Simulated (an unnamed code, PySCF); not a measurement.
B(H)2(Me)(HOMe) (C2H9BO), SMILES BC.CO (of its parts, which are bonded in the computed structure), neutral, multiplicity 1.

Geometry: PBE-D3(BJ)/def2-SVP. The structure was generated by enumeration; whether it is a known compound was not checked.

Vertical ionisation energy (IE) and electron affinity (EA) in eV. Rows of orbital energies are one-electron estimates. Where ΔSCF, EOM or ADC give a negative EA the extra electron is unbound and the value depends on the basis.

```csv
level,IE,EA
"−ε(HOMO), −ε(LUMO), CAM-B3LYP/def2-TZVP (PySCF)",9.18,-0.97
"−ε(HOMO), −ε(LUMO), PBE/def2-TZVP (PySCF)",6.36,0.81
"ΔSCF, CAM-B3LYP/def2-SVPD (unnamed code), final states of multiplicity 2 and 2",10.27,-1.17
"ΔSCF, PBE/def2-SVPD (unnamed code), final states of multiplicity 2 and 2",?,?
```

Problem. Some entries are withheld; supply them. (An estimate is asked for; the answer gives what the named calculation found.)

Solution. 
- ΔSCF, PBE/def2-SVPD (unnamed code), final states of multiplicity 2 and 2, IE: 9.76
- ΔSCF, PBE/def2-SVPD (unnamed code), final states of multiplicity 2 and 2, EA: -0.95

Problem. What vertical singlet–triplet gap does ΔSCF give with CAM-B3LYP/def2-SVPD (unnamed code) and with PBE/def2-SVPD (unnamed code)? (An estimate is asked for; the answer gives what the named calculation found.)

Solution. 6.92 and 6.10 eV (triplet above singlet where positive).
